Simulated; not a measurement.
Results of a calculation; reference values are marked as such.
The bohrium ion Bh9+, 98 electrons, occupied as [Hg] 5f13 6p5 (not the ground configuration). Level of theory: scalar-relativistic Kohn-Sham, LDA (Slater exchange, Perdew-Wang correlation), spin-polarised, spherical densities, finite nucleus; open shells are filled with parallel spins first (spin-orbit coupling, left out, can overturn this in heavy ions); Fermi nuclear charge, rms radius 5.97 fm (estimated from 0.836 A^(1/3) + 0.57 fm) (a radial shooting solver on a logarithmic mesh with Libxc functionals).

Normalised radial functions P(r) = r R(r), r in bohr:

r	5d down	5f up	5f down
0.0005426	0.0000	0.0000	0.0000
0.0006267	0.0000	0.0000	0.0000
0.0007237	0.0000	0.0000	0.0000
0.0008291	0.0000	0.0000	0.0000
0.0009576	0.0001	0.0000	0.0000
0.001106	0.0001	0.0000	0.0000
0.001277	0.0001	0.0000	0.0000
0.001475	0.0002	0.0000	0.0000
0.001703	0.0003	0.0000	0.0000
0.001967	0.0004	0.0000	0.0000
0.002254	0.0005	0.0000	0.0000
0.002603	0.0008	0.0000	0.0000
0.003006	0.0011	0.0000	0.0000
0.003472	0.0016	0.0000	0.0000
0.004009	0.0024	0.0000	0.0000
0.00463	0.0034	0.0000	0.0000
0.005348	0.0049	0.0000	0.0000
0.006127	0.0069	0.0001	0.0001
0.007075	0.0099	0.0001	0.0001
0.008171	0.0142	0.0002	0.0002
0.009437	0.0203	0.0003	0.0003
0.0109	0.0287	0.0006	0.0006
0.01259	0.0404	0.0010	0.0010
0.01454	0.0564	0.0016	0.0016
0.01665	0.0767	0.0025	0.0025
0.01923	0.1050	0.0041	0.0041
0.02221	0.1419	0.0067	0.0067
0.02565	0.1887	0.0108	0.0108
0.02963	0.2464	0.0171	0.0171
0.03421	0.3146	0.0267	0.0267
0.03951	0.3913	0.0412	0.0412
0.04527	0.4670	0.0610	0.0611
0.05228	0.5423	0.0908	0.0909
0.06038	0.5998	0.1321	0.1323
0.06973	0.6228	0.1874	0.1877
0.08053	0.5921	0.2581	0.2585
0.093	0.4905	0.3439	0.3445
0.1074	0.3086	0.4410	0.4417
0.1231	0.0682	0.5355	0.5363
0.1421	-0.2337	0.6251	0.6260
0.1641	-0.5352	0.6849	0.6859
0.1895	-0.7683	0.6926	0.6935
0.2189	-0.8614	0.6267	0.6275
0.2528	-0.7612	0.4733	0.4737
0.292	-0.4559	0.2316	0.2315
0.3345	-0.0167	-0.0624	-0.0631
0.3863	0.5201	-0.4098	-0.4110
0.4461	1.0129	-0.7464	-0.7480
0.5152	1.3516	-1.0208	-1.0225
0.595	1.4737	-1.1925	-1.1940
0.6872	1.3836	-1.2436	-1.2446
0.7936	1.1423	-1.1817	-1.1818
0.9093	0.8534	-1.0435	-1.0427
1.05	0.5580	-0.8472	-0.8457
1.213	0.3221	-0.6349	-0.6333
1.401	0.1626	-0.4366	-0.4354
1.617	0.0707	-0.2727	-0.2721
1.868	0.0260	-0.1523	-0.1524
2.157	0.0078	-0.0748	-0.0750
2.472	0.0021	-0.0332	-0.0335
2.854	0.0004	-0.0119	-0.0120
3.297	0.0001	-0.0035	-0.0035
3.807	0.0000	-0.0008	-0.0008

5d down: eigenvalue -336.77 eV, 2 radial nodes at r = 0.127, 0.336 bohr, <r> = 0.645 bohr, 90 % of the charge inside 0.931 bohr. 5f up: eigenvalue -166.36 eV, 1 radial node at r = 0.326 bohr, <r> = 0.796 bohr, 90 % of the charge inside 1.20 bohr. 5f down: eigenvalue -165.24 eV, 1 radial node at r = 0.325 bohr, <r> = 0.795 bohr, 90 % of the charge inside 1.20 bohr.

The run behind this took 0.43 s of wall time on one thread (processor not recorded).
